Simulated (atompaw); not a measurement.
**Scattering properties, PAW (atompaw) potential for Eu (Z = 63)**

Eu, PAW, made with atompaw 4.2.0.5 (LDA (PW92), scalar-relativistic). Core [Kr] 4d10, reference 4f7 5s2 5p6 5d0 6s2 6p0. Waves: 5s (bound): rc 1.70 bohr; 6s (bound): rc 3.00 bohr; 5p (bound): rc 2.30 bohr; 6p (bound, empty): rc 3.00 bohr; 5d (bound, empty): rc 2.70 bohr; 5d channel at 0.5 Ry: rc 3.00 bohr; 4f (bound): rc 1.40 bohr; 4f channel at 2.95 Ry: rc 1.40 bohr. Local part: troulliermartins scheme with l = 4 at 0 Ry, radius 2.05 bohr. Core correction: smooth core density matched at 1.70 bohr. Augmentation charge: besselshape compensation charge, radius 2.30 bohr; PAW radius 3.00 bohr; waves and projectors: custom polynom gramschmidtortho.

The phase is arctan(r·u′/u) with u = r·R(r), unwrapped; energies in Ry, scanned from -5 to 5 Ry. A pole is an energy at which the radial function vanishes at the test radius. The pseudo phase is shifted by a multiple of π to meet the all-electron one at the reference energy, and phase errors are pseudo minus all-electron; the curves can meet again beyond the range given. Levels narrower than the energy grid can be missing from the lists of poles.

```json
{"channel": "s", "radius (bohr)": "3.01", "reference energy (Ry)": "-0.28", "poles, all-electron": "-3.25, 2.33", "poles, pseudo": "-3.25, 1.53, 3.55", "unbroken range about the reference energy with phases within 0.05 rad": "below 1.1", "phase error 1 Ry above the reference energy (rad)": "-0.035"}
{"channel": "p", "radius (bohr)": "3.01", "reference energy (Ry)": "-0.09", "poles, all-electron": "-1.61, 3.58", "poles, pseudo": "-1.61, 2.23", "unbroken range about the reference energy with phases within 0.05 rad": "below 0.7", "phase error 1 Ry above the reference energy (rad)": "-0.142"}
{"channel": "d", "radius (bohr)": "3.01", "reference energy (Ry)": "-0.13", "poles, all-electron": "0.65", "poles, pseudo": "0.65, 2.82", "unbroken range about the reference energy with phases within 0.05 rad": "below 1.7", "phase error 1 Ry above the reference energy (rad)": "-0.001"}
{"channel": "f", "radius (bohr)": "3.01", "reference energy (Ry)": "-0.21", "poles, all-electron": "-0.17, 3.30", "poles, pseudo": "-0.17, 3.30", "unbroken range about the reference energy with phases within 0.05 rad": "the whole range", "phase error 1 Ry above the reference energy (rad)": "+0.001"}
```

Phases in the f channel:

```csv
E (Ry),all-electron,pseudo
-5.00,1.431,1.431
-4.52,1.424,1.424
-4.04,1.417,1.417
-3.56,1.408,1.408
-3.08,1.398,1.398
-2.60,1.385,1.385
-2.12,1.370,1.370
-1.64,1.349,1.349
-1.16,1.320,1.320
-0.68,1.268,1.268
-0.20,-1.407,-1.407
0.28,-1.929,-1.929
0.76,-2.116,-2.116
1.24,-2.653,-2.651
1.72,-3.909,-3.907
2.20,-4.424,-4.424
2.68,-4.599,-4.599
3.16,-4.692,-4.692
3.64,-4.759,-4.759
4.12,-4.825,-4.824
4.60,-4.910,-4.908
```

The atompaw run behind this needed 1.9 min (wall time) on one thread (processor not recorded).
